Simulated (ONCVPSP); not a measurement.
## PBE ONCV dataset for cobalt (Co), scalar-relativistic all-electron reference.

Input for ONCVPSP 4.0.1:

```
# ATOM AND REFERENCE CONFIGURATION
# atsym  z   nc   nv     iexc    psfile
  Co 27.00    3    4        4      upf
#
#   n    l    f
    1    0    2.00
    2    0    2.00
    2    1    6.00
    3    0    2.00
    3    1    6.00
    3    2    7.00
    4    0    2.00
#
# PSEUDOPOTENTIAL AND OPTIMIZATION
# lmax
    3
#
#   l,   rc,      ep,       ncon, nbas, qcut
    0    1.30    0.00    4    8    8.30
    1    1.30    0.00    5    8   12.20
    2    0.85    0.00    5    8   12.50
    3    1.40    0.22    4    8    8.30
#
# LOCAL POTENTIAL
# lloc, lpopt,  rc(5),   dvloc0
    4    1    0.60    0.00
#
# VANDERBILT-KLEINMAN-BYLANDER PROJECTORs
# l, nproj, debl
    0    2    0.50
    1    2    3.20
    2    2    2.90
    3    2    1.20
#
# MODEL CORE CHARGE
# icmod, fcfact, rcfact
    3    4.00    1.15
#
# LOG DERIVATIVE ANALYSIS
# epsh1, epsh2, depsh
   -5.00    5.00    0.04
#
# OUTPUT GRID
# rlmax, drl
    6.00    0.01
#
# TEST CONFIGURATIONS
# ncnf
    4
# nvcnf
#   n    l    f
    4
    3    0    2.00
    3    1    6.00
    3    2    7.00
    4    0    1.00
#
    4
    3    0    2.00
    3    1    6.00
    3    2    7.00
    4    0    0.00
#
    4
    3    0    2.00
    3    1    6.00
    3    2    6.00
    4    0    0.00
#
    4
    3    0    2.00
    3    1    5.00
    3    2    7.00
    4    0    2.00
#
```

Command:

```bash
oncvpsp.x < Co.dat > Co.out
```

The program printed (shortened: citation, most of the input echo, consistency checks and plot data are left out):

```
ONCVPSP  (Optimized Norm-Conservinng Vanderbilt PSeudopotential)
scalar-relativistic version 4.0.1

#   n    l    f        energy (Ha)
    1    0    2.00    -2.7904129E+02
    2    0    2.00    -3.3037771E+01
    2    1    6.00    -2.8294827E+01
    3    0    2.00    -3.7633027E+00
    3    1    6.00    -2.4121014E+00
    3    2    7.00    -3.0149814E-01
    4    0    2.00    -2.0102196E-01

Reference configufation results
  iterations    28
  all-electron total energy (Ha)   -1.39314596D+03

Begin loop to  construct optimized pseudo wave functions
and semi-local pseudopoentials for all angular momenta

Calculating optimized projector #   1

 for l=   0

    Fraction of norm inside rc  0.948305
    Optimizing pswf for qcut=   8.28 a_B^-1,  ecut=  34.32 Ha
    Residual kinetic energy error=  2.89D-05 Ha

    Energy error per electron        Cutoff
         Ha          eV             Ha
         0.01000     0.27211       10.42
         0.00100     0.02721       24.76
         0.00010     0.00272       30.75
         0.00001     0.00027       69.34

Calculating optimized projector #   2

 for l=   0

    Fraction of norm inside rc  0.040231
    Optimizing pswf for qcut=   8.28 a_B^-1,  ecut=  34.32 Ha
    Residual kinetic energy error=  2.19D-05 Ha

    Energy error per electron        Cutoff
         Ha          eV             Ha
         0.01000     0.27211        7.63
         0.00100     0.02721       20.66
         0.00010     0.00272       29.54
         0.00001     0.00027       46.32

   Wellstate for l =  1  n =  5
     eigenvalue =   0.7879
     asymptotic potential =   1.2879
     half-point radius =  4.8491

Calculating optimized projector #   1

 for l=   1

    Fraction of norm inside rc  0.915512
    Optimizing pswf for qcut=  12.20 a_B^-1,  ecut=  74.45 Ha
    Residual kinetic energy error=  1.24D-07 Ha

    Energy error per electron        Cutoff
         Ha          eV             Ha
         0.01000     0.27211       29.04
         0.00100     0.02721       36.90
         0.00010     0.00272       43.51
         0.00001     0.00027       48.63

Calculating optimized projector #   2

 for l=   1

    Fraction of norm inside rc  0.035538
    Optimizing pswf for qcut=  12.20 a_B^-1,  ecut=  74.45 Ha
    Residual kinetic energy error=  1.48D-08 Ha

    Energy error per electron        Cutoff
         Ha          eV             Ha
         0.01000     0.27211       20.80
         0.00100     0.02721       29.82
         0.00010     0.00272       37.62
         0.00001     0.00027       44.15

   Wellstate for l =  2  n =  5
     eigenvalue =   2.5985
     asymptotic potential =   3.0985
     half-point radius =  3.0361

Calculating optimized projector #   1

 for l=   2

    Fraction of norm inside rc  0.449804
    Optimizing pswf for qcut=  12.52 a_B^-1,  ecut=  78.39 Ha
    Residual kinetic energy error=  2.25D-02 Ha

    Energy error per electron        Cutoff
         Ha          eV             Ha
         0.01000     0.27211      110.38
         0.00100     0.02721      273.51
         0.00010     0.00272      317.80
         0.00001     0.00027      348.78

Calculating optimized projector #   2

 for l=   2

    Fraction of norm inside rc  0.058875
    Optimizing pswf for qcut=  12.52 a_B^-1,  ecut=  78.39 Ha
    Residual kinetic energy error=  7.80D-03 Ha

    Energy error per electron        Cutoff
         Ha          eV             Ha
         0.01000     0.27211       76.05
         0.00100     0.02721      101.37
         0.00010     0.00272      229.32
         0.00001     0.00027      367.69

   Wellstate for l =  3  n =  4
     eigenvalue =   0.2200
     asymptotic potential =   0.7200
     half-point radius = 13.0185

   Wellstate for l =  3  n =  5
     eigenvalue =   1.4200
     asymptotic potential =   1.9200
     half-point radius =  5.0811

Calculating optimized projector #   1

 for l=   3

    Fraction of norm inside rc  0.000057
    Optimizing pswf for qcut=   8.31 a_B^-1,  ecut=  34.52 Ha
    Residual kinetic energy error=  1.30D-08 Ha

    Energy error per electron        Cutoff
         Ha          eV             Ha
         0.01000     0.27211        0.50
         0.00100     0.02721        1.04
         0.00010     0.00272        2.79
         0.00001     0.00027        9.00

Calculating optimized projector #   2

 for l=   3

    Fraction of norm inside rc  0.018484
    Optimizing pswf for qcut=   8.31 a_B^-1,  ecut=  34.52 Ha
    Residual kinetic energy error=  1.02D-05 Ha

    Energy error per electron        Cutoff
         Ha          eV             Ha
         0.01000     0.27211        7.33
         0.00100     0.02721       17.25
         0.00010     0.00272       27.00
         0.00001     0.00027       34.51

Construct Vanderbilt / Kleinmman-Bylander projectors

B matrix Hermiticity error, ll=   0
   1   2    3.5397E-04

  Orthonormal projector coefficients  1.9161E+01  2.6432E+00

B matrix Hermiticity error, ll=   1
   1   2   -2.8403E-04

  Orthonormal projector coefficients  1.1061E+01  1.5418E+00

B matrix Hermiticity error, ll=   2
   1   2   -3.1556E-04

  Orthonormal projector coefficients -4.2186E+01 -8.5527E+00

B matrix Hermiticity error, ll=   3
   1   2    1.7067E-07

  Orthonormal projector coefficients -1.4281E+01 -5.8509E+00

Model core correction analysis
  based on d2Exc/dn_idn_j

d2excae - all-electron derivatives

   -4.339375D-02   -4.017488D-02   -2.886895D-02   -1.929596D-03
   -4.017511D-02   -3.846471D-02   -2.849927D-02   -2.298839D-03
   -2.886939D-02   -2.849953D-02   -2.608453D-02   -6.826850D-03
   -1.929424D-03   -2.298500D-03   -6.825291D-03   -3.164991D-02

d2excps - pseudofunction derivatives with no core correction

   -5.098276D-02   -4.079418D-02   -3.153379D-02   -2.569910D-03
   -4.079538D-02   -3.952667D-02   -3.149089D-02   -2.321778D-03
   -3.153474D-02   -3.149109D-02   -2.817878D-02   -6.937606D-03
   -2.569916D-03   -2.321435D-03   -6.936052D-03   -3.169295D-02

rms 2nd derivative error    2.460021E-03

rmatch, rhocmatch    0.3804   61.9953

Teter function model core charge with specified parameters

d2excps - pseudofunction derivatives with core correction

   -4.161097D-02   -3.911088D-02   -3.092369D-02   -1.938348D-03
   -3.911085D-02   -3.900407D-02   -3.120501D-02   -2.206325D-03
   -3.092388D-02   -3.120522D-02   -2.798131D-02   -6.895844D-03
   -1.938163D-03   -2.205980D-03   -6.894291D-03   -3.165055D-02

rms 2nd derivative error    1.423973E-03

Pseudoatom total energy -145.974608

Diagnostic tests using Vanderbilt-Kleinman-Bylander pseudopotentials
  1 or more projectors used as specified by nproj input data

   l    rcore       rmatch      e in        delta e   norm test  slope test

   0   1.3044825   1.3440894  -3.7633027   0.0000045   1.0001959   1.0001813
   0   1.3044825   1.3440894  -0.2010220   0.0000051   1.0000436   1.0000356

   1   1.3044825   1.3440894  -2.4121014   0.0000040   1.0001620   1.0001708
   1   1.3044825   1.3440894   0.7878986   0.0000523   1.0002931   1.0002931

   2   0.8530640   0.8789649  -0.3014981   0.0000210   1.0001273   1.0000976
   2   0.8530640   0.8789649   2.5985019  -0.0000369   1.0004438   1.0004438

   3   1.4015675   1.4441222   0.2200000   0.0000334   1.0000503   1.0000503
   3   1.4015675   1.4441222   1.4200000   0.0000557   1.0000884   1.0000884

 Testing for bound ghosts
   n   l    E NL Schr. Eq   E Basis Diag.   E Cutoff

   1   0       -3.763298       -3.763296    155.23
   2   0       -0.201017       -0.057105    155.23

   2   1       -2.412097       -2.412079    178.57

   3   2       -0.301477       -0.244929    472.32

 Testing for highly-localized positive-energy ghosts
       l    <radius>/rc     E Basis Diag.   E Cutoff

Test configuration 0

   n   l     f        eae           eps        diff
   1   0  2.0000 -279.04129361
   2   0  2.0000  -33.03777093
   2   1  6.0000  -28.29482653
   3   0  2.0000   -3.76330270   -3.76329816    4.54D-06
   3   1  6.0000   -2.41210144   -2.41209748    3.96D-06
   3   2  7.0000   -0.30149814   -0.30147712    2.10D-05
   4   0  2.0000   -0.20102196   -0.20101684    5.12D-06

    Total energies and differences
      AE_ref= -1.39314596D+03  AE_tst= -1.39314596D+03  dif=  0.00D+00
      PS_ref= -1.45974608D+02  PS_tst= -1.45974608D+02  dif= -5.97D-13
      PSP excitation error=  5.97D-13

Test configuration 1

   n   l     f        eae           eps        diff
   1   0  2.0000 -279.36759378
   2   0  2.0000  -33.35691557
   2   1  6.0000  -28.61456758
   3   0  2.0000   -4.08745788   -4.08727217    1.86D-04
   3   1  6.0000   -2.73676600   -2.73664006    1.26D-04
   3   2  7.0000   -0.62324404   -0.62329792   -5.39D-05
   4   0  1.0000   -0.46903058   -0.46899590    3.47D-05

    Total energies and differences
      AE_ref= -1.39314596D+03  AE_tst= -1.39281409D+03  dif=  3.32D-01
      PS_ref= -1.45974608D+02  PS_tst= -1.45642724D+02  dif=  3.32D-01
      PSP excitation error= -1.61D-05

Test configuration 2

   n   l     f        eae           eps        diff
   1   0  2.0000 -279.74961545
   2   0  2.0000  -33.72818336
   2   1  6.0000  -28.98672406
   3   0  2.0000   -4.46431717   -4.46402898    2.88D-04
   3   1  6.0000   -3.11384592   -3.11358708    2.59D-04
   3   2  7.0000   -0.99457889   -0.99477634   -1.97D-04

    Total energies and differences
      AE_ref= -1.39314596D+03  AE_tst= -1.39219723D+03  dif=  9.49D-01
      PS_ref= -1.45974608D+02  PS_tst= -1.45025867D+02  dif=  9.49D-01
      PSP excitation error= -1.70D-05

Test configuration 3

   n   l     f        eae           eps        diff
   1   0  2.0000 -280.48161099
   2   0  2.0000  -34.48219464
   2   1  6.0000  -29.73874515
   3   0  2.0000   -5.17238321   -5.17499092   -2.61D-03
   3   1  6.0000   -3.81319088   -3.81366285   -4.72D-04
   3   2  6.0000   -1.65982375   -1.65978193    4.18D-05

    Total energies and differences
      AE_ref= -1.39314596D+03  AE_tst= -1.39087905D+03  dif=  2.27D+00
      PS_ref= -1.45974608D+02  PS_tst= -1.43707488D+02  dif=  2.27D+00
      PSP excitation error= -2.10D-04

Test configuration 4

   n   l     f        eae           eps        diff
   1   0  2.0000 -279.81905764
   2   0  2.0000  -33.71471432
   2   1  6.0000  -28.98282573
   3   0  2.0000   -4.37454019   -4.37533989   -8.00D-04
   3   1  5.0000   -3.01585810   -3.01381554    2.04D-03
   3   2  7.0000   -0.86707501   -0.86763995   -5.65D-04
   4   0  2.0000   -0.53783660   -0.53774497    9.16D-05

    Total energies and differences
      AE_ref= -1.39314596D+03  AE_tst= -1.39044404D+03  dif=  2.70D+00
      PS_ref= -1.45974608D+02  PS_tst= -1.43272849D+02  dif=  2.70D+00
      PSP excitation error=  1.58D-04
```

The run took about 4.6 s on one core of a shared server CPU.
